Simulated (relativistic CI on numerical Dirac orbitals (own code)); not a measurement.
# Forbidden lines of Es93+

Method of calculation: Dirac-Coulomb-Breit CI, separate exchange-only KLI orbitals for each configuration, model QED, unscaled Slater integrals (own radial code, finite nucleus).

Configuration list (outside the closed core 1s2): 2s2 2p2, 2s 2p3, 2p4, 2s2 2p 3s, 2s2 2p 3p, 2p3 3s, 2s2 2p 3d, 2p3 3p, 2p3 3d, 2s 2p2 3s, 2s 2p2 3p, 2s 2p2 3d, 2s2 2p 4s, 2s2 2p 4p, 2s2 2p 4d, 2s2 2p 4f, 2s2 3s2, 2s2 3s 3p, 2s2 3s 3d, 2s2 2p 5s, 2s2 3p2, 2s2 2p 5p, 2s2 2p 5d, 2s2 2p 5f, 2s2 2p 5g, 2s2 3p 3d, 2s 2p2 4s, 2s 2p 3s2, 2s2 3d2, 2s 2p2 4p, 2s 2p2 4d, 2s 2p2 4f, 2s 2p 3s 3p, 2s 2p 3s 3d, 2s 2p 3p2, 2s 2p 3p 3d. Levels of other configurations are missing.

```
λ vac (Å)             Lower                  Upper  Type   A (s⁻¹)  log gf
   0.3810  2s2 2p2 3P_0 [1]   2s2 2p 5f 3F_2 [172]    E2  2.58e+13   -2.55
   0.4122  2s2 2p2 1D_2 [3]   2s 2p2 4d 3G_4 [275]    E2  1.36e+13   -2.50
   0.4144  2s2 2p2 3P_1 [2]   2s2 2p 4f 3D_1 [250]    E2  2.56e+13   -2.70
   0.4145  2s2 2p2 1D_2 [3]   2s2 2p 4f 3G_4 [251]    E2  2.82e+13   -2.18
   0.4162  2s 2p3 3P°_2 [4]  2s 2p2 4f 3P°_0 [322]    E2  3.59e+13   -3.03
   0.4163  2s 2p3 3P°_2 [4]  2s 2p2 4f 3D°_1 [321]    E2  3.25e+13   -2.60
   0.4163  2s 2p3 3P°_2 [4]  2s 2p2 4f 3D°_2 [319]    E2  2.72e+13   -2.45
   0.4163  2s2 2p2 3P_0 [1]   2s2 2p 4f 3F_2 [113]    E2  3.34e+13   -2.36
   0.4194  2s2 2p2 3P_0 [1]    2s2 2p 4p 3D_2 [81]    E2  4.54e+12   -3.22
   0.4197  2s 2p3 3P°_2 [4]  2s 2p2 4p 3F°_4 [267]    E2  4.74e+12   -2.95
   0.4626  2s2 2p2 3P_1 [2]   2s2 2p 5f 3D_3 [174]    E2  2.23e+13   -2.30
   0.4628  2s2 2p2 1D_2 [3]   2s2 2p 5f 3G_4 [173]    E2  2.59e+13   -2.13
   0.5067  2s2 2p2 3P_1 [2]   2s 2p2 3d 3D_3 [142]    E2  3.62e+13   -2.01
   0.5072  2s2 2p2 1D_2 [3]   2s 2p2 3d 3F_4 [140]    E2  4.88e+13   -1.77
   0.5075  2s 2p3 3P°_2 [4]     2p3 3d 3F°_4 [157]    E2  7.52e+13   -1.58
   0.5094  2s2 2p2 3P_2 [6]   2s 2p2 3d 3F_4 [286]    E2  2.84e+13   -2.00
   0.5136  2s2 2p2 3P_2 [6]   2s2 2p 4f 3D_3 [255]    E2  3.30e+13   -2.04
   0.5136  2s2 2p2 3P_2 [6]   2s2 2p 4f 3F_4 [254]    E2  6.83e+13   -1.61
   0.5147  2s2 2p2 3P_1 [2]   2s2 2p 4f 3D_3 [119]    E2  4.02e+13   -1.95
   0.5151  2s 2p3 3P°_2 [4]     2p3 3d 3P°_0 [156]    E2  7.94e+13   -2.50
   0.5151  2s2 2p2 1D_2 [3]   2s2 2p 4f 3G_4 [118]    E2  4.67e+13   -1.78
   0.5151  2s 2p3 5S°_2 [8]  2s 2p2 4f 3G°_3 [325]    E2  2.60e+13   -2.14
   0.5151  2s 2p3 5S°_2 [8]  2s 2p2 4f 5D°_4 [323]    E2  4.72e+13   -1.77
   0.5152  2s 2p3 3D°_3 [9]  2s 2p2 4f 3G°_5 [330]    E2  4.41e+13   -1.71
   0.5153  2s 2p3 3P°_2 [4]     2p3 3d 3D°_1 [155]    E2  7.20e+13   -2.07
   0.5153  2s 2p3 3P°_2 [4]     2p3 3d 3F°_3 [154]    E2  3.18e+13   -2.05
   0.5156  2s 2p3 3P°_2 [4]  2s 2p2 4f 3F°_4 [152]    E2  4.39e+13   -1.80
   0.5157  2s 2p3 3P°_2 [4]     2p3 3d 3D°_2 [151]    E2  4.93e+13   -2.01
   0.5169  2s2 2p2 1D_2 [3]   2s2 2p 4f 3G_3 [112]    E2  1.65e+13   -2.34
   0.5181  2s2 2p2 1D_2 [3]    2s 2p2 3d 3G_4 [97]    E2  5.38e+13   -1.71
   0.5182  2s2 2p2 3P_0 [1]    2s 2p2 3d 3D_2 [37]    E2  5.83e+13   -1.93
   0.5182  2s 2p3 1P°_1 [5]     2p3 3d 3F°_3 [154]    E2  6.81e+13   -1.72
   0.5185  2s2 2p2 3P_1 [2]    2s 2p2 3d 5F_3 [95]    E2  3.87e+13   -1.96
   0.5186  2s 2p3 1P°_1 [5]     2p3 3d 3D°_2 [151]    E2  2.18e+13   -2.36
   0.5281  2s2 2p2 1D_2 [3]    2s2 2p 3p 3P_2 [72]    E2  7.77e+12   -2.79
   0.5288  2s 2p3 5S°_2 [8]  2s 2p2 3p 5D°_4 [225]    E2  7.74e+12   -2.53
   0.5288  2s2 2p2 3P_1 [2]    2s2 2p 3p 3D_3 [69]    E2  6.95e+12   -2.69
   0.5291  2s2 2p2 1D_2 [3]    2s2 2p 3p 1P_1 [70]    E2  1.00e+13   -2.90
   0.5292  2s2 2p2 1D_2 [3]    2s2 2p 3p 3D_3 [69]    E2  4.63e+12   -2.87
   0.5309  2s2 2p2 3P_0 [1]    2s2 2p 3p 3D_2 [28]    E2  9.03e+12   -2.72
   0.5317  2s 2p3 3P°_2 [4]   2s 2p2 3p 3F°_4 [86]    E2  8.64e+12   -2.48
   0.7050  2s2 2p2 3P_2 [6]    2s2 2p 3p 3D_3 [69]    E2  6.96e+12   -2.44
   0.7060  2s2 2p2 1D_2 [3]    2s2 2p 3p 3D_2 [28]    E2  6.08e+12   -2.64
   0.7073  2s 2p3 3D°_3 [9]   2s 2p2 3p 3F°_4 [86]    E2  5.66e+12   -2.42
   0.7800  2s2 2p2 3P_2 [6]    2s2 2p 3p 3D_2 [43]    E2  1.11e+13   -2.29
```

Terms are leading LS components. Brackets give the number of a level in order of energy, since labels repeat. The list gives strong lines, with weight on those to low levels, among the lowest 382 of 791 levels, so that lines to higher ones, which can be the strongest, are missing. Levels whose partners in the same complex of configurations lie outside the list can be far off, and so can their lines. Rates are taken at the computed energies, electric ones in the length gauge.

At this charge energies of transitions that change n are usually good to better than 1 %, and those within a shell (Δn = 0) to a few per cent.

LS names give the leading component of a level, which can be under half, so a name can repeat, a term be missing and a line seem to break the LS rules.

Timing: the run behind this took 5.1 s on one thread (processor not recorded).
